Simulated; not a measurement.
C₁₂H₁₀Fe²⁺, that is [FeCp(C5H4CCH)]+ with one electron fewer. Charge 2, multiplicity 3. Geometry PBE-D4/def2-SVP, that of the charge +1 doublet.

```tsv
atom	x (Å)	y (Å)	z (Å)
Fe1	-0.069	0.410	-0.085
C2	0.931	-0.045	-1.832
C3	1.117	1.353	-1.558
C4	-0.170	1.978	-1.540
C5	-1.159	0.975	-1.795
C6	-0.484	-0.281	-1.980
H7	1.726	-0.797	-1.914
H8	2.076	1.852	-1.369
H9	-0.368	3.034	-1.318
H10	-2.245	1.135	-1.826
H11	-0.961	-1.245	-2.200
C12	0.061	-1.150	1.395
C13	0.351	-2.513	1.147
C14	0.596	-3.701	0.967
C15	-1.247	-0.536	1.370
C16	-1.092	0.862	1.647
C17	0.313	1.132	1.810
C18	1.026	-0.100	1.633
H19	0.813	-4.753	0.823
H20	-2.188	-1.069	1.185
H21	-1.905	1.595	1.726
H22	0.765	2.107	2.033
H23	2.113	-0.244	1.681
```

Single mean-field runs in def2-TZVP are fitted with def2-universal-jkfit. At PBE0-D4/def2-TZVP the charge 2 triplet is spin-contaminated (final ⟨S²⟩ up to 2.19, 2.00 for a pure state).

**Question.** Estimate the α-spin orbital energies around the gap (eV) with PBE-D4/def2-TZVP, r2SCAN-D4/def2-TZVP, PBE0-D4/def2-TZVP.

**Answer.** 
| orbital | PBE-D4/def2-TZVP | r2SCAN-D4/def2-TZVP | PBE0-D4/def2-TZVP |
| --- | --- | --- | --- |
| HOMO−5 | -16.80 | -17.59 | -19.00 |
| HOMO−4 | -16.39 | -16.85 | -18.91 |
| HOMO−3 | -16.23 | -16.58 | -17.43 |
| HOMO−2 | -15.82 | -16.01 | -16.73 |
| HOMO−1 | -15.19 | -15.14 | -16.01 |
| HOMO | -15.02 | -14.97 | -15.59 |
| LUMO | -12.59 | -12.70 | -12.21 |
| LUMO+1 | -12.55 | -12.69 | -12.11 |
| LUMO+2 | -9.93 | -9.60 | -8.74 |
| LUMO+3 | -8.96 | -8.76 | -8.01 |
| LUMO+4 | -8.87 | -8.63 | -7.80 |
| LUMO+5 | -8.85 | -8.57 | -7.67 |
| β HOMO | -14.93 | -14.94 | -15.68 |
| β LUMO | -14.56 | -13.92 | -12.34 |

Wall times with 23 atoms in the input: PBE-D4/def2-TZVP single point, 4.1 s; r2SCAN-D4/def2-TZVP single point, 7 s; PBE0-D4/def2-TZVP single point, 9.1 s. They ran on one NVIDIA H100 GPU, with 2 threads of AMD EPYC 7R13. Launch command: `dft run in.yaml --threads 2 --pin off --events-out ev --progress --plain --max-ram 22528MiB --backend cuda --devices 0, --max-vram 18GiB`. Each time covers all that its run computed. The hosts and some GPUs were shared, and the program was a development build.
